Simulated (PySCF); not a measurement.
BrHSSe, SMILES S[Se]Br. Atoms are numbered in the order given.

```xyz
4

Se    -0.4327    -0.0715     0.8535
Br     1.3139     0.6335    -0.6104
S     -1.8724    -1.0884    -0.4517
H     -1.3165    -2.3283    -0.4281
```
Charge 0, spin multiplicity 1.

Geometry optimised at B3LYP-D3(BJ)/def2-SVP. Other conformers were not sampled.

Computed with ωB97X/def2-TZVPD (PySCF).

Mulliken values depend strongly on the basis, most of all with diffuse functions as here. ESP charges are fitted to the potential on shells at 1.4 to 2.0 van der Waals radii. Atomic charges (e):

```
atom  meta-Löwdin  ESP fit  Mulliken    IAO
----  -----------  -------  --------  -----
Se1          0.19     0.07      0.20   0.19
Br2         -0.18    -0.11     -0.16  -0.18
S3          -0.11    -0.12     -0.26  -0.11
H4           0.10     0.16      0.22   0.10
```
